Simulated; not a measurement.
Consider the cleavage of the B–Si bond: `C[SiH](N)BCl` + `CCO` → `CCOBCl` + `C[SiH2]N`.

Computed with an electronic-structure code on PBE0-D4/def2-TZVP structures; ΔE is electronic, products minus reactants. CCSD(T)/CBS adds triple-zeta CCSD(T) − MP2 to the extrapolated MP2 energy (def2 sets, frozen cores). Functionals use def2-TZVPP. Each species was taken in one conformer, which may not be the lowest.

`C[SiH](N)BCl`:

Z-matrix (Å, degrees):
```
C
Si 1 1.869
H 1 1.093 2 111.0
H 1 1.093 2 110.2 3 -119.3
H 1 1.092 2 111.0 3 120.5
N 2 1.727 1 109.3 3 -62.4
B 2 2.017 1 113.0 3 177.6
H 2 1.504 1 107.0 3 62.2
H 6 1.008 2 119.2 1 -163.3
H 6 1.008 2 120.2 1 55.0
Cl 7 1.746 2 119.2 1 -38.7
H 7 1.196 2 125.7 1 143.1
```

`CCO`:

Z-matrix (Å, degrees):
```
C
C 1 1.513
H 1 1.092 2 110.6
H 1 1.093 2 110.8 3 120.4
H 1 1.095 2 111.1 3 -120.1
O 2 1.413 1 112.9 3 56.8
H 2 1.099 1 110.2 3 -178.8
H 2 1.093 1 110.3 3 -60.9
H 6 0.961 2 108.2 1 58.8
```

`CCOBCl`:

Cartesian coordinates in Å:
```
C -0.864 0.672 1.084
C -0.522 0.375 -0.354
O 0.881 0.166 -0.490
B 1.383 -1.019 -0.838
Cl 3.128 -1.183 -0.959
H -1.931 0.890 1.176
H -0.303 1.536 1.443
H -0.631 -0.182 1.724
H -0.777 1.221 -0.997
H -1.062 -0.506 -0.717
H 0.697 -1.970 -1.070
```

`C[SiH2]N`:

Cartesian coordinates in Å:
```
C 0.626 -0.777 0.981
Si 0.180 -0.013 -0.668
N -1.104 1.133 -0.658
H 1.449 -1.488 0.864
H -0.224 -1.314 1.410
H 0.940 -0.013 1.698
H -0.222 -1.105 -1.597
H 1.381 0.687 -1.202
H -2.059 0.835 -0.547
H -0.966 2.056 -0.281
```

```json
{"level": "PBE-D4", "ΔE (kJ/mol)": "-160.7", "difference from CCSD(T)/CBS": "8.8"}
{"level": "B97M-V", "ΔE (kJ/mol)": "-174.7", "difference from CCSD(T)/CBS": "-5.2"}
{"level": "PBE0-D4", "ΔE (kJ/mol)": "-163.6", "difference from CCSD(T)/CBS": "5.9"}
{"level": "CAM-B3LYP-D4", "ΔE (kJ/mol)": "-180.1", "difference from CCSD(T)/CBS": "-10.6"}
{"level": "r2SCAN", "ΔE (kJ/mol)": "-172.8", "difference from CCSD(T)/CBS": "-3.3"}
{"level": "r2SCANh", "ΔE (kJ/mol)": "-173.1", "difference from CCSD(T)/CBS": "-3.6"}
{"level": "LC-ωPBE", "ΔE (kJ/mol)": "-170.4", "difference from CCSD(T)/CBS": "-0.9"}
{"level": "MP2/def2-TZVPP", "ΔE (kJ/mol)": "-177.8", "difference from CCSD(T)/CBS": "-8.3"}
{"level": "HF/CBS(def2)", "ΔE (kJ/mol)": "-186.9", "difference from CCSD(T)/CBS": "-17.4"}
{"level": "CCSD/CBS(def2)", "ΔE (kJ/mol)": "-170.3", "difference from CCSD(T)/CBS": "-0.8"}
{"level": "CCSD(T)/CBS", "ΔE (kJ/mol)": "-169.5", "difference from CCSD(T)/CBS": "0"}
```

Task: What do rigid-rotor, harmonic-oscillator terms from PBE0-D4/def2-TZVP frequencies (298.15 K, 1 bar) make of the CCSD(T)/CBS value? (Estimate.)

Result: Computed: ΔZPE = -2.3 kJ/mol, ΔH = -173.1 kJ/mol, ΔS = -8 J/(mol·K), ΔG = -170.6 kJ/mol. Modes under 50 cm⁻¹ make the entropy rough.

Largest T1 diagnostic among the species: 0.012.

Leaving LDA and LC-ωPBE aside and taking each functional with its dispersion term where it has one, the values, not all of them listed here, spread over 22.3 kJ/mol, from CAM-B3LYP-D4 to revPBE-D4. LDA lies −10.3 kJ/mol from PBE without D4. The D4 term adds +4.1 kJ/mol with B3LYP and +2.3 kJ/mol with PBE0; it sums over pairs of atoms, weighted by their polarisabilities, and B3LYP, whose exchange is more repulsive, gets the larger term. From BLYP to BHLYP (50 % exact exchange), in def2-TZVPP and without D4, ΔE moves by −6.5 kJ/mol.

CCSD(T)/CBS has its own doubt, a few kJ/mol and more with outer-core shells, so smaller differences from it don't rank the levels.

B3LYP here is the variant with VWN-RPA as its local correlation; programs differ in this.

Wall-clock times of runs on species here (9 to 12 atoms): revPBE-D4/def2-TZVPP single point (4 runs), 0.95 to 2.1 s each; PBE-D4/def2-TZVPP single point (4 runs), 1.2 to 2.6 s each; CAM-B3LYP-D4/def2-TZVPP single point (4 runs), 1.7 to 3.1 s each; B3LYP-D4/def2-TZVPP single point (4 runs), 2.2 to 4.1 s each; PBE0-D4/def2-TZVP relaxation (4 runs), 14 to 22 s each; PBE0-D4/def2-TZVP vibrational analysis (4 runs), 63 to 99 s each. They ran on 2 to 4 threads of Intel Xeon Platinum 8581C (where recorded). Some hosts were shared, so the times are rough. The program was a development build.
